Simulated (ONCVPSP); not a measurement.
Mo (Z = 42): ONCV pseudisation with PBE, scalar-relativistic reference atom.

The input file (ONCVPSP 4.0.1):

```
# ATOM AND REFERENCE CONFIGURATION
# atsym  z   nc   nv     iexc    psfile
  Mo 42.00    8    2        4      upf
#
#   n    l    f
    1    0    2.00
    2    0    2.00
    2    1    6.00
    3    0    2.00
    3    1    6.00
    3    2   10.00
    4    0    2.00
    4    1    6.00
    4    2    5.00
    5    0    1.00
#
# PSEUDOPOTENTIAL AND OPTIMIZATION
# lmax
    2
#
#   l,   rc,      ep,       ncon, nbas, qcut
    0    3.20    0.00    3    6    2.50
    1    3.30    0.23    3    8    2.70
    2    1.85    0.00    5   10    7.40
#
# LOCAL POTENTIAL
# lloc, lpopt,  rc(5),   dvloc0
    4    1    1.35    6.00
#
# VANDERBILT-KLEINMAN-BYLANDER PROJECTORs
# l, nproj, debl
    0    2    3.10
    1    2    2.90
    2    2    3.20
#
# MODEL CORE CHARGE
# icmod, fcfact, rcfact
    0    0.00    0.00
#
# LOG DERIVATIVE ANALYSIS
# epsh1, epsh2, depsh
   -2.00    5.00    0.02
#
# OUTPUT GRID
# rlmax, drl
    6.00    0.01
#
# TEST CONFIGURATIONS
# ncnf
    4
# nvcnf
#   n    l    f
    2
    4    2    5.00
    5    0    0.00
#
    2
    4    2    4.00
    5    0    0.00
#
    2
    4    2    3.00
    5    0    0.00
#
    2
    4    2    5.00
    5    0    0.50
#
```

Command:

```bash
oncvpsp.x < Mo.dat > Mo.out
```

Resulting log (shortened: citation, most of the input echo, consistency checks and plot data are left out):

```
ONCVPSP  (Optimized Norm-Conservinng Vanderbilt PSeudopotential)
scalar-relativistic version 4.0.1

#   n    l    f        energy (Ha)
    1    0    2.00    -7.2847040E+02
    2    0    2.00    -1.0288456E+02
    2    1    6.00    -9.1975058E+01
    3    0    2.00    -1.7512271E+01
    3    1    6.00    -1.3936975E+01
    3    2   10.00    -8.1208295E+00
    4    0    2.00    -2.3647141E+00
    4    1    6.00    -1.4143201E+00
    4    2    5.00    -1.3792070E-01
    5    0    1.00    -1.5018184E-01

Reference configufation results
  iterations    29
  all-electron total energy (Ha)   -4.04861934D+03

Begin loop to  construct optimized pseudo wave functions
and semi-local pseudopoentials for all angular momenta

   Wellstate for l =  0  n =  8
     eigenvalue =   2.9498
     asymptotic potential =   3.4498
     half-point radius =  5.0373

Calculating optimized projector #   1

 for l=   0

    Fraction of norm inside rc  0.438455
    Optimizing pswf for qcut=   2.50 a_B^-1,  ecut=   3.12 Ha
    Residual kinetic energy error=  8.67D-05 Ha

    Energy error per electron        Cutoff
         Ha          eV             Ha
         0.01000     0.27211        1.33
         0.00100     0.02721        2.28
         0.00010     0.00272        3.07
         0.00001     0.00027        8.94

Calculating optimized projector #   2

 for l=   0

    Fraction of norm inside rc  0.219731
    Optimizing pswf for qcut=   2.50 a_B^-1,  ecut=   3.12 Ha
    Residual kinetic energy error=  2.32D-01 Ha

    Energy error per electron        Cutoff
         Ha          eV             Ha
         0.01000     0.27211       11.41
         0.00100     0.02721       18.48
         0.00010     0.00272       36.85
         0.00001     0.00027       84.52

WARNING wellstate: moderately localized bound state found for n= 5 l=  1
WARNING scattering state with energy  0.05000000
WARNING will be used for the first projector

   Wellstate for l =  1  n =  5
     eigenvalue =   0.0500
     asymptotic potential =   0.5500
     half-point radius =  5.2799

   Wellstate for l =  1  n =  8
     eigenvalue =   2.9500
     asymptotic potential =   3.4500
     half-point radius =  5.2624

Calculating optimized projector #   1

 for l=   1

    Fraction of norm inside rc  0.434157
    Optimizing pswf for qcut=   2.70 a_B^-1,  ecut=   3.65 Ha
    Residual kinetic energy error=  2.63D-05 Ha

    Energy error per electron        Cutoff
         Ha          eV             Ha
         0.01000     0.27211        0.96
         0.00100     0.02721        2.09
         0.00010     0.00272        2.95
         0.00001     0.00027        8.84

Calculating optimized projector #   2

 for l=   1

    Fraction of norm inside rc  0.233025
    Optimizing pswf for qcut=   2.70 a_B^-1,  ecut=   3.65 Ha
    Residual kinetic energy error=  8.82D-02 Ha

    Energy error per electron        Cutoff
         Ha          eV             Ha
         0.01000     0.27211       11.91
         0.00100     0.02721       27.61
         0.00010     0.00272       53.44

   Wellstate for l =  2  n =  6
     eigenvalue =   3.0621
     asymptotic potential =   3.5621
     half-point radius =  3.2300

Calculating optimized projector #   1

 for l=   2

    Fraction of norm inside rc  0.538290
    Optimizing pswf for qcut=   7.39 a_B^-1,  ecut=  27.34 Ha
    Residual kinetic energy error=  3.90D-06 Ha

    Energy error per electron        Cutoff
         Ha          eV             Ha
         0.01000     0.27211       14.24
         0.00100     0.02721       18.96
         0.00010     0.00272       22.81
         0.00001     0.00027       26.18

Calculating optimized projector #   2

 for l=   2

    Fraction of norm inside rc  0.155396
    Optimizing pswf for qcut=   7.39 a_B^-1,  ecut=  27.34 Ha
    Residual kinetic energy error=  4.36D-05 Ha

    Energy error per electron        Cutoff
         Ha          eV             Ha
         0.01000     0.27211       17.69
         0.00100     0.02721       22.28
         0.00010     0.00272       26.06
         0.00001     0.00027       40.76

Construct Vanderbilt / Kleinmman-Bylander projectors

B matrix Hermiticity error, ll=   0
   1   2    6.9929E-05

  Orthonormal projector coefficients  5.5964E+00  9.8839E-01

B matrix Hermiticity error, ll=   1
   1   2    6.2376E-05

  Orthonormal projector coefficients  4.1589E+00  6.5666E-01

B matrix Hermiticity error, ll=   2
   1   2   -2.4501E-04

  Orthonormal projector coefficients -2.6320E+00 -7.5165E-01

Pseudoatom total energy   -7.681565

Diagnostic tests using Vanderbilt-Kleinman-Bylander pseudopotentials
  1 or more projectors used as specified by nproj input data

   l    rcore       rmatch      e in        delta e   norm test  slope test

   0   3.2025832   3.2998205  -0.1501818   0.0000076   1.0000231   1.0002296
   0   3.2025832   3.2998205   2.9498182   0.0002501   1.0002476   1.0002476

   1   3.3196195   3.4204103   0.0500000   0.0000197   1.0000634   1.0000634
   1   3.3196195   3.4204103   2.9500000   0.0005302   1.0009801   1.0009801

   2   1.8581646   1.9145825  -0.1379207  -0.0000058   1.0000157   0.9999881
   2   1.8581646   1.9145825   3.0620793   0.0000393   1.0003211   1.0003211

 Testing for bound ghosts
   n   l    E NL Schr. Eq   E Basis Diag.   E Cutoff

   1   0       -0.150174       -0.149265     12.22

   2   1       -0.038424       -0.030549     27.31

   3   2       -0.137927       -0.132165    160.39

 Testing for highly-localized positive-energy ghosts
       l    <radius>/rc     E Basis Diag.   E Cutoff

       0        0.904074        2.321457     12.22  WARNING - GHOST(+)

       1        0.318276        2.971754     27.31  WARNING - GHOST(+)

Test configuration 0

   n   l     f        eae           eps        diff
   1   0  2.0000 -728.47039780
   2   0  2.0000 -102.88456092
   2   1  6.0000  -91.97505839
   3   0  2.0000  -17.51227143
   3   1  6.0000  -13.93697492
   3   2 10.0000   -8.12082945
   4   0  2.0000   -2.36471407
   4   1  6.0000   -1.41432009
   4   2  5.0000   -0.13792070   -0.13792650   -5.81D-06
   5   0  1.0000   -0.15018184   -0.15017425    7.59D-06

    Total energies and differences
      AE_ref= -4.04861934D+03  AE_tst= -4.04861934D+03  dif=  0.00D+00
      PS_ref= -7.68156530D+00  PS_tst= -7.68156530D+00  dif= -7.99D-15
      PSP excitation error=  7.99D-15

Test configuration 1

   n   l     f        eae           eps        diff
   1   0  2.0000 -728.71926635
   2   0  2.0000 -103.12951684
   2   1  6.0000  -92.22026278
   3   0  2.0000  -17.75824307
   3   1  6.0000  -14.18292710
   3   2 10.0000   -8.36647840
   4   0  2.0000   -2.61340332
   4   1  6.0000   -1.66434364
   4   2  5.0000   -0.38270971   -0.38073917    1.97D-03

    Total energies and differences
      AE_ref= -4.04861934D+03  AE_tst= -4.04836612D+03  dif=  2.53D-01
      PS_ref= -7.68156530D+00  PS_tst= -7.42890662D+00  dif=  2.53D-01
      PSP excitation error=  5.58D-04

Test configuration 2

   n   l     f        eae           eps        diff
   1   0  2.0000 -729.15509199
   2   0  2.0000 -103.56975447
   2   1  6.0000  -92.66017218
   3   0  2.0000  -18.19629598
   3   1  6.0000  -14.62097519
   3   2 10.0000   -8.80496008
   4   0  2.0000   -3.04115194
   4   1  6.0000   -2.08554804
   4   2  4.0000   -0.76537044   -0.76447851    8.92D-04

    Total energies and differences
      AE_ref= -4.04861934D+03  AE_tst= -4.04779792D+03  dif=  8.21D-01
      PS_ref= -7.68156530D+00  PS_tst= -6.86244114D+00  dif=  8.19D-01
      PSP excitation error=  2.29D-03

Test configuration 3

   n   l     f        eae           eps        diff
   1   0  2.0000 -729.67518224
   2   0  2.0000 -104.09668637
   2   1  6.0000  -93.18668284
   3   0  2.0000  -18.71737570
   3   1  6.0000  -15.14202315
   3   2 10.0000   -9.32684735
   4   0  2.0000   -3.53901479
   4   1  6.0000   -2.57322110
   4   2  3.0000   -1.20928239   -1.21229803   -3.02D-03

    Total energies and differences
      AE_ref= -4.04861934D+03  AE_tst= -4.04681509D+03  dif=  1.80D+00
      PS_ref= -7.68156530D+00  PS_tst= -5.87863843D+00  dif=  1.80D+00
      PSP excitation error=  1.32D-03

Test configuration 4

   n   l     f        eae           eps        diff
   1   0  2.0000 -728.58846405
   2   0  2.0000 -103.00082049
   2   1  6.0000  -92.09143347
   3   0  2.0000  -17.62903498
   3   1  6.0000  -14.05373026
   3   2 10.0000   -8.23744190
   4   0  2.0000   -2.48292620
   4   1  6.0000   -1.53327375
   4   2  5.0000   -0.25501703   -0.25433850    6.79D-04
   5   0  0.5000   -0.25206680   -0.25160667    4.60D-04

    Total energies and differences
      AE_ref= -4.04861934D+03  AE_tst= -4.04851913D+03  dif=  1.00D-01
      PS_ref= -7.68156530D+00  PS_tst= -7.58142113D+00  dif=  1.00D-01
      PSP excitation error=  6.75D-05
```

The run took about 5 s on one core of a shared server CPU.
